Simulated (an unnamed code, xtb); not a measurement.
One start relaxed at several levels (xtb for GFN2-xTB, else the unnamed code in def2-TZVP; the unnamed code runs restricted): B2Br4, start arrangement: two monomers face to face.

```xyz
6

B     -0.4141    -0.8778    -0.9239
B      0.4141     0.8778     0.9239
Br    -0.5218     0.6230    -2.3015
Br    -0.3064    -2.3786     0.4536
Br    -1.5231     1.2292     1.4582
Br     2.3513     0.5263     0.3896
```
Charge 0, spin multiplicity 1.

Bonds are judged by distance (1.2 times the sum of covalent radii, 1.32 for bridging hydrogen, 1.5 where pieces are held stiffly; atoms across a flat four-ring of two O, N, S or halogen bridges, and doubly bridged s-block atoms, are not joined).

```csv
level,first stationary point,lowering from it (kcal/mol),final structure,point group,B–B bonds (Å),B–Br bonds (Å),lowest mode (cm⁻¹),"rough cost (core-s, shared machine)"
GFN2-xTB,very flat minimum (lowest mode 6 cm⁻¹; its symmetry is not resolved),0.0,"three-dimensional, 5 bonds (2 B with 3 neighbours, 4 Br with 1 neighbour) BrB(Br)B(Br)Br",D2d,1.679,1.896,6,-
PBE0-D3(BJ),very flat minimum (lowest mode 19 cm⁻¹; its symmetry is not resolved),0.0,"three-dimensional, 5 bonds (2 B with 3 neighbours, 4 Br with 1 neighbour) BrB(Br)B(Br)Br",D2d,1.670,1.899,19,400
```
